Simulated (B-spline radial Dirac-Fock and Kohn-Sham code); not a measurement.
# Ionisation energies of francium ions, computed and tabulated

Model: multi-electron Dirac-Fock with separately optimised hole states, Breit and Lamb-shift corrections added in first order. Program: a radial finite-basis atomic code. Each value is the difference of the configuration-average energies of two neighbouring ions in their tabulated ground configurations. Correlation energy is missing from these numbers. NIST's values refer to the lowest levels; many for high charge states are themselves semi-empirical or theoretical. Where a p, d or f shell is open in either ion the computed value averages over both j values and all terms, while the table refers to the lowest levels; that difference holds spin-orbit splitting (largest in heavy or highly charged ions), term energies where several electrons share open shells, and correlation, and it can reach 10 % or more.

```
  ion  configuration  computed (eV)       NIST (eV)         kind  NIST − computed (eV)
Fr⁶⁹⁺   [Ne] 3s2 3p6         8752.1       8500 ± 50  theoretical               -252.08
Fr⁷⁰⁺   [Ne] 3s2 3p5         8907.0       8640 ± 60  theoretical               -266.95
Fr⁷¹⁺   [Ne] 3s2 3p4         9062.8       8800 ± 60  theoretical               -262.82
Fr⁷²⁺   [Ne] 3s2 3p3         9219.7       8950 ± 70  theoretical               -269.69
Fr⁷³⁺   [Ne] 3s2 3p2         9377.6       9890 ± 90  theoretical               +512.45
Fr⁷⁴⁺   [Ne] 3s2 3p1         9536.4      10070 ± 90  theoretical               +533.59
Fr⁷⁵⁺       [Ne] 3s2        10418.3     10420 ± 100  theoretical                 +1.67
Fr⁷⁶⁺       [Ne] 3s1        10584.1     10590 ± 110  theoretical                 +5.91
Fr⁷⁷⁺   [He] 2s2 2p6        23323.6     22330 ± 120  theoretical               -993.59
Fr⁷⁸⁺   [He] 2s2 2p5        23753.1     22730 ± 120  theoretical              -1023.10
Fr⁷⁹⁺   [He] 2s2 2p4        24186.2     23170 ± 140  theoretical              -1016.24
Fr⁸⁰⁺   [He] 2s2 2p3        24623.0     23570 ± 150  theoretical              -1053.04
Fr⁸¹⁺   [He] 2s2 2p2        25063.5     27060 ± 160  theoretical              +1996.50
Fr⁸²⁺   [He] 2s2 2p1        25507.6     27590 ± 170  theoretical              +2082.38
Fr⁸⁵⁺            1s2       113815.1  113821.9 ± 0.5  theoretical                 +6.83
Fr⁸⁶⁺            1s1       115856.7  115857.5 ± 0.7  theoretical                 +0.83
```
